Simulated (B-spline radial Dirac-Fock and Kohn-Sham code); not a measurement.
Core and valence levels of Sg⁷¹⁺

System: seaborgium as Sg⁷¹⁺, configuration [Ar] 3d10 4s2 4p5 (predicted ground configuration); nuclear rms radius 5.9666 fm (A = 269).

Input of the calculation (task.json; shells as n, l, electrons):

```json
{"items": [{
  "Z": 106,
  "q": 71,
  "cfg": [[1, 0, 2], [2, 0, 2], [2, 1, 6], [3, 0, 2], [3, 1, 6], [3, 2, 10], [4, 0, 2], [4, 1, 5]],
  "A": 269,
  "rrms": 5.9666,
  "do": ["binding"]
}]}
```

Run with: `python xray_run.py task.json out`

Calculated with a radial atomic solver, using ΔSCF Dirac-Fock with Breit, self-energy and vacuum polarisation, finite nucleus, configuration average. No correlation. Energies are counted from the vacuum level. Subshells whose hole state is unreliable or did not converge are left out.

All terms are in eV, carry their sign (relaxation lowers the binding energy) and add up to the binding energy; ⟨r⟩ is the mean radius of the orbital in the initial state.

```csv
subshell,−ε (Koopmans),relaxation,Gaunt,retardation,QED,binding energy,⟨r⟩ (bohr)
K,170843.3,-73.57,-890.20,87.19,-429.54,169537.2,0.011
L1,37789.3,-27.34,-120.59,10.26,-78.86,37572.8,0.045
L2,36782.9,-33.87,-196.15,15.24,-12.99,36555.1,0.035
M1,13313.1,-6.01,-28.42,2.82,-18.82,13262.7,0.116
M2,12861.3,-7.19,-44.08,2.96,-3.73,12809.3,0.108
M4,10199.4,-7.01,-19.58,2.04,0.99,10175.8,0.109
M5,9832.8,-6.17,-14.27,2.24,0.17,9814.8,0.115
N1,6407.3,-0.77,-9.95,1.14,-6.36,6391.4,0.232
"N2,3",5735.3,-0.74,-10.76,2.10,-1.26,5724.7,0.256
```

For the deepest level, K (1s), the Breit terms make up -0.474 % of the binding energy, QED -0.253 % and orbital relaxation -0.043 %.

Going to the tabulated ground configuration of the next ion removes an electron from N2,3 (4p), computed at 5724.7 eV. NIST lists 5490 ± 60 eV as the ionisation energy of this species (theoretical), -234.68 eV from the computed value. Where a p, d or f shell is open in either ion the computed value averages over both j values and all terms, while the table refers to the lowest levels; that difference holds spin-orbit splitting (largest in heavy or highly charged ions), term energies where several electrons share open shells, and correlation, and it can reach 10 % or more.
